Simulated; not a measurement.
Values are calculated unless marked as measured or tabulated.
Polarisability of neutral uranium, [Rn] 5f3 6d1 7s2, at imaginary frequency. Code: a radial shooting solver on a logarithmic mesh with Libxc functionals. Model: non-relativistic Kohn-Sham, PBE, spin-polarised, spherical densities, point nucleus; open shells are filled with parallel spins first (spin-orbit coupling, left out, can overturn this in heavy ions); relativity is left out, which matters for an element this heavy. Response by self-consistent Sternheimer equations with the Hartree and adiabatic LDA kernel.

w (hartree),alpha1(iw) (bohr^3)
0.00266,235.3
0.0143,230.6
0.0360,207.9
0.0697,159.7
0.118,104.1
0.186,62.46
0.280,37.39
0.413,23.09
0.605,14.61
0.892,9.154
1.35,5.431
2.12,2.938
3.59,1.385
6.94,0.5064
17.5,0.1136

Static values: alpha1 = 235.5 bohr^3 (34.90 angstrom^3; uncoupled 491.6). Recommended static value: 129 bohr^3 (Schwerdtfeger and Nagle, 2023 table).

Cost: the run behind this took 2.6 s of wall time on one thread (processor not recorded).
